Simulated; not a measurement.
Total energies of `C#Cc1ccc(C#Cc2ccccc2)cc1` from the program at PBE-D4/def2-TZVP, gas phase (1 Eh = 27.2114 eV = 2625.5 kJ/mol). The reference geometry is relaxed at PBE-D4/def2-SVP.

| state | geometry | energy (Eh) |
| --- | --- | --- |
| charge 0 singlet | reference | -615.05705 |
| charge 1 doublet | reference | -614.77523 |
| charge -1 doublet | reference | -615.07476 |
| charge -1 doublet | relaxed at PBE-D4/def2-SVP | -615.09390 |
| free C atom (triplet) | – | -37.79597 |
| free H atom (doublet) | – | -0.49962 |

Single mean-field runs in def2-TZVP are fitted with def2-universal-jkfit.

Task: Work out the vertical ionisation energy to the doublet.

Result: E(charge 1 doublet) − E(charge 0 singlet) = -614.77523 − (-615.05705) = 0.28182 Eh = 7.67 eV. For comparison, −ε of the highest occupied level is 5.63 eV at this level, 2.04 eV less.

Task: Work out the vertical electron affinity, to the doublet.

Result: E(charge 0 singlet) − E(charge -1 doublet) = -615.05705 − (-615.07476) = 0.01771 Eh = 0.48 eV. The basis lacks diffuse functions, which makes affinities too small.

Task: Give the fundamental gap IE − EA, the Mulliken electronegativity (IE + EA)/2 and the hardness (IE − EA)/2.

Result: From the values in Eh: IE − EA = 0.28182 − 0.01771 = 0.26411 Eh = 7.19 eV; (IE + EA)/2 = 4.08 eV; (IE − EA)/2 = 3.59 eV. The HOMO–LUMO gap of the same run is 3.21 eV, 3.98 eV smaller than the fundamental gap.

Task: How much does the charge -1 doublet relax, and what is the adiabatic electron affinity?

Result: Relaxation: -615.07476 − (-615.09390) = 0.01914 Eh = 0.52 eV. Adiabatic electron affinity: 0.03685 Eh = 1.00 eV, without zero-point energy. 

Task: What is the binding energy per atom against free atoms?

Result: Atoms: 16 × (-37.79597) + 10 × (-0.49962) = -609.73172 Eh. Binding: -609.73172 − (-615.05705) = 5.32533 Eh = 144.91 eV, or 5.57 eV for each of 26 atoms (no zero-point energy, no counterpoise term).

At PBE-D4/def2-TZVP the gap within one spin of the charge 1 doublet nearly closes, so an electron or hole may be smeared out by delocalisation error. At PBE-D4/def2-TZVP the gap within one spin of the charge -1 doublet nearly closes, so an electron or hole may be smeared out by delocalisation error. At PBE-D4/def2-TZVP the highest occupied level of the charge -1 doublet lies above zero (up to 1.41 eV). By energy differences its removal costs 0.48 eV (vertical, to the charge 0 singlet, at PBE-D4/def2-TZVP); self-interaction error and the lack of diffuse functions both raise the level. At PBE-D4/def2-TZVP the highest occupied level of the relaxed charge -1 doublet lies above zero (up to 0.76 eV). By energy differences its removal costs 1.00 eV (each at its own geometry, to the charge 0 singlet, at PBE-D4/def2-TZVP); self-interaction error and the lack of diffuse functions both raise the level.

Cost: 4 timed runs behind this (PBE-D4/def2-TZVP single point; inputs of 26 atoms) took 3.2 to 7.5 s of wall time each, on one NVIDIA H100 GPU, with 2 threads of AMD EPYC 7R13. Launch command: `dft run in.yaml --threads 2 --pin off --events-out ev --progress --plain --max-ram 22528MiB --backend cuda --devices 0, --max-vram 18GiB`. The hosts and some GPUs were shared, so the times are rough. The program was a development build.
